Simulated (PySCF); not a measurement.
Identify the unknown among the candidates.

All candidates are C6H9PSi.

* Polarisability: 121.7 au [wB97X-D/def2-SVPD]
* Dipole: 1.98 D [wB97X-D/def2-SVPD]
* NMR, other nuclei: isotropic shieldings of nuclei other than C and H, by class: 412 (1 Si), 56 (1 P) ppm [GIAO PBE0/pcSseg-1]
* Rotational structure: rotational constants A, B, C: 2.854, 1.008, 0.755 GHz [GFN2-xTB]
* Triplet: lowest triplet excitation (Tamm–Dancoff): 3.18 eV [TDA wB97X-D/def2-SVPD]
* UV, first state: lowest singlet excitation: 4.66 eV (266 nm, f = 0.019) [TDDFT wB97X-D/def2-SVPD]
* 13C NMR: chemical shifts (computed TMS as zero) by class: 181.7 (1 C), 171.4 (1 C), 143.1 (1 C), 139.3 (1 C), 133.2 (1 C), 27.7 (1 C) ppm [GIAO PBE0/pcSseg-1]

Electronic properties: PySCF, gas phase, density fitting. Levels stand in brackets. Geometry: GFN2-xTB; no solvent, vibrations or thermal averaging. Each NMR value is the plain mean over a class of atoms that symmetry, rotation or inversion makes alike.

Question: Which candidate is it?
A. `C#CP1CC=C([SiH3])C1`
B. `[SiH3]Pc1ccccc1`
C. `Cc1cccc([SiH3])p1`

Answer: C. It is `Cc1cccc([SiH3])p1`. Numbering: `[CH3:1][c:2]1[cH:3][cH:4][cH:5][c:6]([SiH3:7])[p:8]1`. 6 carbons fall into 6 classes; from least to most shielded: substituted aromatic carbon [C2] (181.7 ppm), substituted aromatic carbon [C6] (171.4 ppm), aromatic CH carbon [C5] (143.1 ppm), aromatic CH carbon [C3] (139.3 ppm), aromatic CH carbon [C4] (133.2 ppm), benzylic-type carbon [C1] (27.7 ppm). The other shieldings belong to: 412 ppm, SiH3 silicon [Si7]; 56 ppm, phosphorus bonded to 2 C [P8]. By its constants the optimised geometry is an asymmetric top.

The others, at the same levels:
- `[SiH3]Pc1ccccc1` fails: it has 4 carbon classes against 6; its computed 13C shifts are 140.1 (1 C), 138.0 (2 C), 134.3 (2 C), 132.2 (1 C) ppm, rotational constant A is 3.028 GHz (against 2.854 GHz) and smallest rotational constant is 0.789 GHz (against 0.755 GHz).
- `C#CP1CC=C([SiH3])C1` fails: its computed 13C shifts are 152.4 (1 C), 142.7 (1 C), 98.1 (1 C), 92.7 (1 C), 45.5 (1 C), 44.1 (1 C) ppm, rotational constant A is 2.414 GHz (against 2.854 GHz) and smallest rotational constant is 0.837 GHz (against 0.755 GHz).

Each candidate is one conformer, not necessarily the lowest. Dipoles, sizes and rotational constants follow the conformer. The torsions of the flexible species, by atom-mapped SMILES:
- `[SiH3:1][PH:2][c:3]1[cH:4][cH:5][cH:6][cH:7][cH:8]1`: Si1–P2–C3–C4 -103°

The conformers of `C#CP1CC=C([SiH3])C1` aren't listed.

Wall time of the runs with 17 atoms in the input: TDDFT wB97X-D/def2-SVPD, 51 s; PBE0/pcSseg-1 NMR shielding (3 runs), 26 to 80 s each; TDDFT PBE0/def2-SVPD (2 runs), 79 s to 2.5 min each. They ran on one thread of various Arm Neoverse and Intel Xeon processors (where recorded). Each time covers all that its run computed. Some hosts were shared, so the times are rough.
